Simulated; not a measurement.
Results of a calculation; reference values are marked as such.
All-electron atom: Cl in [Ne] 3p5 4f2 (not the ground configuration). Code: a radial shooting solver on a logarithmic mesh with Libxc functionals. Model: scalar-relativistic Kohn-Sham, PBE, spin-polarised, spherical densities, point nucleus; open shells are filled with parallel spins first.

Unscreened Slater integrals over Kohn-Sham orbitals (hartree). They are taken over the spin-up orbitals. Empty in this configuration: 3s.

integral        value
F0(4f,4f)    0.088164
F2(4f,4f)    0.049031
F4(4f,4f)    0.032737
F6(4f,4f)    0.024229
F0(4f,3p)     0.11057
F2(4f,3p)   0.0062671
G2(4f,3p)  0.00061081
G4(4f,3p)  0.00039242
F0(4f,2p)     0.11061
F2(4f,2p)  0.00046048
G2(4f,2p)  1.6207e-06
G4(4f,2p)  1.0323e-06
F0(4f,2s)     0.11061
G3(4f,2s)  1.2663e-06
F0(4f,3s)     0.11058
G3(4f,3s)  0.00028615
F0(3p,3p)     0.57135
F2(3p,3p)     0.29051
F0(3p,2p)     0.77492
F2(3p,2p)     0.13884
G0(3p,2p)    0.055979
G2(3p,2p)    0.056301
F0(3p,2s)     0.76483
G1(3p,2s)    0.043020
F0(3p,3s)     0.59836
G1(3p,3s)     0.39947
F0(2p,2p)      2.2578
F2(2p,2p)      1.0479
F0(2p,2s)      2.1281
G1(2p,2s)      1.2573
F0(2p,3s)     0.83483
G1(2p,3s)    0.064849
F0(2s,2s)      2.0424
F0(2s,3s)     0.82655
G0(2s,3s)    0.051845
F0(3s,3s)     0.62975

Derived for the open shells (J is the average intra-shell exchange parameter used in DFT+U). 3p: J = F2/5 = 0.05810 hartree. 4f: F4/F2 = 0.668, F6/F2 = 0.494, J = (286 F2 + 195 F4 + 250 F6)/6435 = 0.004112 hartree.

Run time: the calculation behind this took 0.19 s of wall time on one thread (processor not recorded).
